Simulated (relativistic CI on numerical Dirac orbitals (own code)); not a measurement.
# Pu³³⁺: q coefficients

Calculated at this level of theory: Dirac-Coulomb-Breit CI, separate exchange-only KLI orbitals for each configuration, derivatives by finite differences, unscaled Slater integrals, QED left out (own radial code, finite nucleus).

Configuration list (outside the closed core [Kr] 4d10): 4f¹⁴5s, 4f¹⁴5p, 4f¹³5s², 4f¹⁴5d, 4f¹⁴5f, 4f¹²5s5p², 4f¹³5s5p, 4f¹³5p². Levels of other configurations are missing.

With x = (α/α₀)² − 1 an excitation energy changes as ω = ω₀ + qx; K = 2q/ω₀ is the relative enhancement. Terms are leading LS components, so labels can repeat.

Lowest level 4f¹⁴5s ²S1/2.

| Level | ω₀ (cm⁻¹) | q (cm⁻¹) |
| --- | --- | --- |
| 4f¹⁴5p ²P°1/2 | 592675 | 145500 |
| 4f¹⁴5p ²P°3/2 | 1276325 | 1.117e+06 |
| 4f¹³5s² ²F°7/2 | 1404007 | -1.547e+06 |
| 4f¹³5s² ²F°5/2 | 1508609 | -1.451e+06 |
| 4f¹³5s5p ⁴D7/2 | 1927622 | -1.415e+06 |
| 4f¹³5s5p ²G7/2 | 1971696 | -1.396e+06 |
| 4f¹³5s5p ²G9/2 | 1972650 | -1.402e+06 |
| 4f¹³5s5p ²D5/2 | 1976966 | -1.4e+06 |
| 4f¹³5s5p ⁴G5/2 | 2034287 | -1.318e+06 |
| 4f¹³5s5p ²G7/2 | 2079230 | -1.306e+06 |
| 4f¹³5s5p ²D5/2 | 2080403 | -1.298e+06 |
| 4f¹³5s5p ⁴F3/2 | 2084604 | -1.285e+06 |
| 4f¹⁴5d ²D3/2 | 2189185 | 1.147e+06 |
| 4f¹⁴5d ²D5/2 | 2315197 | 1.298e+06 |
| 4f¹³5p² ²F°7/2 | 2601930 | -1.256e+06 |
| 4f¹³5s5p ⁴G11/2 | 2614420 | -421100 |
| 4f¹³5s5p ²D3/2 | 2626615 | -415200 |
| 4f¹³5s5p ⁴D5/2 | 2630921 | -417700 |
| 4f¹³5s5p ²F7/2 | 2637672 | -419100 |
| 4f¹³5s5p ⁴F9/2 | 2638538 | -419000 |
| 4f¹³5s5p ⁴D1/2 | 2708541 | -324200 |
| 4f¹³5p² ²F°5/2 | 2710869 | -1.157e+06 |
| 4f¹³5s5p ²G9/2 | 2719097 | -417000 |

At this charge energies of transitions that change n are usually good to better than 1 %, and those within a shell (Δn = 0) to a few per cent.

**Question.** Which transition from the lowest level has the largest |K|?

**Answer.** 4f¹³5s² ²F°7/2 at 1404007 cm⁻¹, K = -2.2.
